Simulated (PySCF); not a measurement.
# A survey of 29Si NMR shifts

PySCF 2.14 calculation with shieldings: GIAO PBE0/pcSseg-1 and GFN2-xTB structure; averaged over atoms made equivalent by symmetry, fast rotation or ring inversion, one conformer, isolated molecule, non-relativistic.

Shieldings were converted by a linear fit to measured shifts: 29Si: δ = 279.94 − 0.822σ (rms 8.9 ppm, 72 shifts, 25.8 ppm with the 6 outliers that the fit left out vs TMS, solution or neat liquid). Occasional misses reach two or three times the rms, and more in compound classes unlike the fitted ones.

(1) Give the 29Si shifts of `C#C[C@]1(F)[SiH2]C=C1C#N`, `C=C[Si](C=C)(C=C)C=C`, `C#C[C@](C)(C#CC)[SiH2]C`.

(2) Order these by 29Si shift, lowest first.
A. [SiH3]CC1=CC=CC12CC2
B. CC[Si@@H](F)C/C=C/F
C. FC(F)[C@H]1CC[SiH2]C1

Answers

(1) 
| compound | environment | δ (ppm) |
| --- | --- | --- |
| C#C[C@]1(F)[SiH2]C=C1C#N | silicon bonded to 2 C, 2 H, in a 4-membered ring | -26.9 |
| C=C[Si](C=C)(C=C)C=C | silicon bonded to 4 C | -25.0 |
| C#C[C@](C)(C#CC)[SiH2]C | silicon bonded to 2 C, 2 H | -27.2 |

(2) A (-61.3 ppm, silicon bonded to C, 3 H), C (-31.7 ppm, silicon bonded to 2 C, 2 H, in a 5-membered ring), B (10.7 ppm, silicon bonded to 2 C, F, H).

Cost: 6 timed runs behind this (PBE0/pcSseg-1 NMR shielding; inputs of 13 to 21 atoms) took 30 to 92 s of wall time each (median 48 s), on one thread of various Arm Neoverse processors (where recorded). Some hosts were shared, so the times are rough.
